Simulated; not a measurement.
Input:

Input:
```yaml
crystal:
  periodic: [false, false, false]
  atoms:
    - {symbol: B, position_ang: [-0.00000000, -0.00000000, -0.58802649]}
    - {symbol: N, position_ang: [0.00000000, 0.00000000, 0.67320422]}
    - {symbol: H, position_ang: [-0.00000000, -0.00000000, -1.77229711]}
basis:
  gaussian:
    orbitals: def2-TZVPD
hamiltonian:
  xc: {name: r2SCANh}
total_charge: -1
output: {forces: true}
```

What final total energy does it print?

-80.16637 Eh (r2SCANh/def2-TZVPD). The basis has 83 functions.
